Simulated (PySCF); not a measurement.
Isomers of C4H7NO2Si.

All values: CAM-B3LYP/def2-SVPD (PySCF) at GFN2-xTB geometries, gas phase, one conformer each. Core orbitals are frozen in the response; Δα² is half the sum of the squared differences of the principal polarisabilities.

Problem. Rank by polarisability anisotropy Δα, highest first.
A. `[H]/[N:7]=[CH:6]/[C:5]1=[CH:4][Si@H:3]([O:2][CH3:1])[O:8]1` with C1–O2–Si3–C4 104°, C4–C5–C6–N7 0°
B. `[O:1]=[CH:2][NH:3][Si@@H:4]1[CH:5]=[CH:6][CH2:7][O:8]1` with O1–C2–N3–Si4 4°, C2–N3–Si4–C5 -82°, N3–Si4–C5–C6 -116°, C5–C6–C7–O8 5°, C6–C7–O8–Si4 -11°, N3–Si4–O8–C7 132°
C. `[CH2:1]=[C:2]1[CH:3]=[N:4][Si@@H:5]([O:6][CH3:7])[O:8]1` with N4–Si5–O6–C7 -93°
D. `[O:1]=[C:2]([OH:3])[C:4]#[C:5][CH2:6][NH:7][SiH3:8]` with O1–C2–O3–H 0°, C5–C6–N7–Si8 -148°
E. `[H]/[N:8]=[C:7]1\[C:2](=[CH2:1])[O:3][SiH2:4][O:5][CH2:6]1` with C1–C2–O3–Si4 169°, C2–O3–Si4–O5 15°, O3–Si4–O5–C6 14°, Si4–O5–C6–C7 -43°

Solution. D (8.69 Å³), C (8.01 Å³), A (7.46 Å³), B (5.21 Å³), E (4.69 Å³).

Problem. Rank by HOMO energy, lowest first.
A. `[O:1]=[C:2]([OH:3])[C:4]#[C:5][CH2:6][NH:7][SiH3:8]` with O1–C2–O3–H 0°, C5–C6–N7–Si8 -148°
B. `[H]/[N:8]=[C:7]1\[C:2](=[CH2:1])[O:3][SiH2:4][O:5][CH2:6]1` with C1–C2–O3–Si4 169°, C2–O3–Si4–O5 15°, O3–Si4–O5–C6 14°, Si4–O5–C6–C7 -43°
C. `[H]/[N:7]=[CH:6]/[C:5]1=[CH:4][Si@H:3]([O:2][CH3:1])[O:8]1` with C1–O2–Si3–C4 104°, C4–C5–C6–N7 0°
D. `[O:1]=[CH:2][NH:3][Si@@H:4]1[CH:5]=[CH:6][CH2:7][O:8]1` with O1–C2–N3–Si4 4°, C2–N3–Si4–C5 -82°, N3–Si4–C5–C6 -116°, C5–C6–C7–O8 5°, C6–C7–O8–Si4 -11°, N3–Si4–O8–C7 132°

Solution. D (-9.06 eV), A (-8.66 eV), B (-8.48 eV), C (-8.03 eV).

All values together:

```json
{"SMILES": "O=CN[Si@@H]1C=CCO1", "μ (D)": "3.17", "HOMO (eV)": "-9.06", "LUMO (eV)": "0.70", "α (Å³)": "11.93", "Δα (Å³)": "5.21"}
{"SMILES": "C=C1C=N[Si@@H](OC)O1", "μ (D)": "0.54", "HOMO (eV)": "-8.49", "LUMO (eV)": "-0.46", "α (Å³)": "12.48", "Δα (Å³)": "8.01"}
{"SMILES": "[H]/N=C/C1=C[Si@H](OC)O1", "μ (D)": "1.71", "HOMO (eV)": "-8.03", "LUMO (eV)": "-0.64", "α (Å³)": "12.61", "Δα (Å³)": "7.46"}
{"SMILES": "O=C(O)C#CCN[SiH3]", "μ (D)": "2.23", "HOMO (eV)": "-8.66", "LUMO (eV)": "-0.23", "α (Å³)": "13.55", "Δα (Å³)": "8.69"}
{"SMILES": "[H]/N=C1/CO[SiH2]OC1=C", "μ (D)": "1.51", "HOMO (eV)": "-8.48", "LUMO (eV)": "-0.48", "α (Å³)": "12.17", "Δα (Å³)": "4.69"}
```

Conformers: `[O:1]=[CH:2][NH:3][Si@@H:4]1[CH:5]=[CH:6][CH2:7][O:8]1` with O1–C2–N3–Si4 4°, C2–N3–Si4–C5 -82°, N3–Si4–C5–C6 -116°, C5–C6–C7–O8 5°, C6–C7–O8–Si4 -11°, N3–Si4–O8–C7 132°; `[CH2:1]=[C:2]1[CH:3]=[N:4][Si@@H:5]([O:6][CH3:7])[O:8]1` with N4–Si5–O6–C7 -93°; `[H]/[N:7]=[CH:6]/[C:5]1=[CH:4][Si@H:3]([O:2][CH3:1])[O:8]1` with C1–O2–Si3–C4 104°, C4–C5–C6–N7 0°; `[O:1]=[C:2]([OH:3])[C:4]#[C:5][CH2:6][NH:7][SiH3:8]` with O1–C2–O3–H 0°, C5–C6–N7–Si8 -148°; `[H]/[N:8]=[C:7]1\[C:2](=[CH2:1])[O:3][SiH2:4][O:5][CH2:6]1` with C1–C2–O3–Si4 169°, C2–O3–Si4–O5 15°, O3–Si4–O5–C6 14°, Si4–O5–C6–C7 -43°.

Timing: 5 timed runs behind this (TDDFT CAM-B3LYP/def2-SVPD; inputs of 15 atoms) needed 47 s to 1.8 min of wall time each (median 1.7 min), on one thread of Arm Neoverse N1 or Arm Neoverse V1. The hosts were shared with other jobs, which can slow a run.
